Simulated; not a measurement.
Input file:

```yaml
crystal:
  periodic: [false, false, false]
  atoms:
    - { symbol: Si, position_ang: [-0.109434, -0.573045, -0.548401] }
    - { symbol: Si, position_ang: [1.1913, 1.375103, -0.420568] }
    - { symbol: C, position_ang: [-1.159486, -0.92631, 0.95669] }
    - { symbol: H, position_ang: [-1.833885, -0.079298, 1.172758] }
    - { symbol: F, position_ang: [-1.078976, -0.466387, -1.851344] }
    - { symbol: F, position_ang: [0.871141, -1.844781, -0.813188] }
    - { symbol: H, position_ang: [0.295682, 2.571741, -0.273278] }
    - { symbol: H, position_ang: [2.088398, 1.312593, 0.782469] }
    - { symbol: H, position_ang: [2.038602, 1.554194, -1.645279] }
    - { symbol: H, position_ang: [-1.777678, -1.82728, 0.79572] }
    - { symbol: H, position_ang: [-0.525564, -1.09653, 1.844521] }
basis:
  gaussian: { orbitals: "6-31G*" }
hamiltonian:
  xc: pbe
  dispersion: d4
neb:
  order_check: false
  images: 7
  f_tol: 0.05
  max_iterations: 60
  final_atoms:
    - { symbol: Si, position_ang: [-0.50274069, -1.16381601, -0.28588125] }
    - { symbol: Si, position_ang: [1.1665239, 1.77137819, -0.25701252] }
    - { symbol: C, position_ang: [-1.54322595, -1.78474976, 0.91114381] }
    - { symbol: H, position_ang: [0.46074684, 0.58961399, 0.41340997] }
    - { symbol: F, position_ang: [-0.98471435, -0.27442037, -1.54618875] }
    - { symbol: F, position_ang: [0.94686986, -1.76892895, -0.64832188] }
    - { symbol: H, position_ang: [0.12591315, 2.80185763, -0.55478878] }
    - { symbol: H, position_ang: [2.18343288, 2.29214196, 0.70939595] }
    - { symbol: H, position_ang: [1.82064087, 1.29686334, -1.51255635] }
    - { symbol: H, position_ang: [-2.52788379, -1.33867493, 1.06643552] }
    - { symbol: H, position_ang: [-1.14546273, -2.42126508, 1.70446429] }
  initial_path:
    images:
      - { positions_ang: [[-0.109434, -0.573045, -0.548401], [1.1913, 1.375103, -0.420568], [-1.159486, -0.92631, 0.95669], [-1.833885, -0.079298, 1.172758], [-1.078976, -0.466387, -1.851344], [0.871141, -1.844781, -0.813188], [0.295682, 2.571741, -0.273278], [2.088398, 1.312593, 0.782469], [2.038602, 1.554194, -1.645279], [-1.777678, -1.82728, 0.79572], [-0.525564, -1.09653, 1.844521]] }
      - { positions_ang: [[-0.09898094, -0.66836293, -0.63206731], [1.11890241, 1.36466224, -0.35468901], [-1.0796596, -0.88905431, 0.92701815], [-1.45496551, 0.06384584, 1.1313699], [-1.11488486, -0.60947315, -1.88900654], [0.80328071, -1.98201904, -0.89926572], [0.16923538, 2.49649543, -0.28772989], [1.94431033, 1.33872451, 0.88162759], [2.02414524, 1.61077978, -1.49737834], [-1.81237442, -1.55506806, 0.83098294], [-0.49890875, -1.17053031, 1.78923822]] }
      - { positions_ang: [[-0.08852787, -0.76368086, -0.71573363], [1.04650483, 1.35422147, -0.28881001], [-0.99983321, -0.85179861, 0.8973463], [-1.07604603, 0.20698968, 1.0899818], [-1.15079373, -0.7525593, -1.92666907], [0.73542041, -2.11925707, -0.98534344], [0.04278877, 2.42124986, -0.30218179], [1.80022267, 1.36485602, 0.98078618], [2.00968849, 1.66736557, -1.34947769], [-1.84707083, -1.28285612, 0.86624589], [-0.4722535, -1.24453063, 1.73395545]] }
      - { positions_ang: [[-0.07807481, -0.8589988, -0.79939994], [0.97410724, 1.34378071, -0.22293102], [-0.92000681, -0.81454292, 0.86767445], [-0.69712654, 0.35013353, 1.0485937], [-1.18670259, -0.89564545, -1.96433161], [0.66756012, -2.25649511, -1.07142115], [-0.08365785, 2.34600429, -0.31663368], [1.656135, 1.39098752, 1.07994477], [1.99523173, 1.72395135, -1.20157703], [-1.88176725, -1.01064418, 0.90150883], [-0.44559825, -1.31853094, 1.67867267]] }
      - { positions_ang: [[-0.06762175, -0.95431673, -0.88306625], [0.90170965, 1.33333994, -0.15705203], [-0.84018042, -0.77728722, 0.8380026], [-0.31820705, 0.49327737, 1.0072056], [-1.22261145, -1.0387316, -2.00199414], [0.59969983, -2.39373315, -1.15749887], [-0.21010446, 2.27075872, -0.33108557], [1.51204734, 1.41711903, 1.17910337], [1.98077498, 1.78053713, -1.05367638], [-1.91646367, -0.73843224, 0.93677178], [-0.418943, -1.39253126, 1.6233899]] }
      - { positions_ang: [[-0.17640148, -1.00669155, -0.73377], [0.96791322, 1.44284951, -0.18204215], [-1.0159418, -1.02915286, 0.85628791], [-0.12346858, 0.51736152, 0.85875669], [-1.16313718, -0.84765379, -1.8880428], [0.68649233, -2.2375321, -1.03020462], [-0.12610006, 2.40353345, -0.38701138], [1.67989372, 1.63587476, 1.06167651], [1.94074145, 1.65961868, -1.16839637], [-2.0693187, -0.88849292, 0.96918771], [-0.60057293, -1.64971471, 1.64365849]] }
      - { positions_ang: [[-0.28518122, -1.05906637, -0.58447375], [1.03411678, 1.55235907, -0.20703228], [-1.19170318, -1.28101849, 0.87457321], [0.07126989, 0.54144568, 0.71030779], [-1.1036629, -0.65657598, -1.77409145], [0.77328484, -2.08133105, -0.90291037], [-0.04209565, 2.53630817, -0.44293718], [1.84774011, 1.85463049, 0.94424966], [1.90070792, 1.53870023, -1.28311636], [-2.22217373, -1.03855359, 1.00160365], [-0.78220287, -1.90689817, 1.66392709]] }
      - { positions_ang: [[-0.39396095, -1.11144119, -0.4351775], [1.10032034, 1.66186863, -0.2320224], [-1.36746456, -1.53288413, 0.89285851], [0.26600836, 0.56552983, 0.56185888], [-1.04418862, -0.46549817, -1.6601401], [0.86007735, -1.92513, -0.77561613], [0.04190875, 2.6690829, -0.49886298], [2.01558649, 2.07338623, 0.82682281], [1.8606744, 1.41778179, -1.39783636], [-2.37502876, -1.18861426, 1.03401959], [-0.9638328, -2.16408162, 1.68419569]] }
      - { positions_ang: [[-0.50274069, -1.16381601, -0.28588125], [1.1665239, 1.77137819, -0.25701252], [-1.54322595, -1.78474976, 0.91114381], [0.46074684, 0.58961399, 0.41340997], [-0.98471435, -0.27442037, -1.54618875], [0.94686986, -1.76892895, -0.64832188], [0.12591315, 2.80185763, -0.55478878], [2.18343288, 2.29214196, 0.70939595], [1.82064087, 1.29686334, -1.51255635], [-2.52788379, -1.33867493, 1.06643552], [-1.14546273, -2.42126508, 1.70446429]] }
```

Command:

```bash
$ dft run input.yaml --threads 2 --pin off --max-ram 3072MiB --backend cpu --events-out ev --progress --plain --runs-dir out
```

Hardware: 2 threads of Intel(R) Xeon(R) CPU @ 2.80GHz (Skylake/Cascade Lake) (shared host).

Roughly how long does this run take, and how much memory?

2.8 min, with a peak of 0.16 GiB, for 16 band iterations.
